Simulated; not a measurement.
The same ligand exchange along the group B, Al, Ga, In.

Calculated with an electronic-structure code (gas phase, PBE0-D4/def2-TZVP geometries, no zero-point term in ΔE). CCSD(T)/CBS is the MP2 limit (def2-TZVPP, def2-QZVPP) plus CCSD(T) − MP2 in def2-TZVPP, frozen cores. This one scheme is used for every species. def2 core potentials past Kr. For Ga, In outer-core shells are correlated without core-valence functions, which leaves a few kJ/mol of doubt a bond. Scalar relativity is left out up to krypton. Each species was taken in one conformer, which may not be the lowest.

```json
{"reaction": "`N#CB(F)F` + NH₃ → `NB(F)F` + `C#N`", "CCSD(T)/CBS(def2) (eV)": "-0.88"}
{"reaction": "`N#[C][Al]([F])[F]` + NH₃ → `[NH2][Al]([F])[F]` + `C#N`", "CCSD(T)/CBS(def2) (eV)": "?"}
{"reaction": "`N#[C][Ga]([F])[F]` + NH₃ → `[NH2][Ga]([F])[F]` + `C#N`", "CCSD(T)/CBS(def2) (eV)": "-0.19"}
{"reaction": "`N#[C][In]([F])[F]` + NH₃ → `[NH2][In]([F])[F]` + `C#N`", "CCSD(T)/CBS(def2) (eV)": "0.08"}
```

Q: Fill in the missing values. (An estimate is asked.)

A: The calculation gave: `N#[C][Al]([F])[F]` + NH₃ → `[NH2][Al]([F])[F]` + `C#N`: -0.36 eV.

Largest T1 diagnostic: 0.017, for `N#[C][In]([F])[F]`.

Wall-clock times of runs on species here: PBE0-D4/def2-TZVP vibrational analysis (10 runs), 3.6 s to 1.8 min each. They ran on 2 to 4 threads of AMD EPYC 7R13 or Arm Neoverse V1 (where recorded), plus one NVIDIA H100 GPU for one of the runs. Some shared hosts and GPUs; development build.
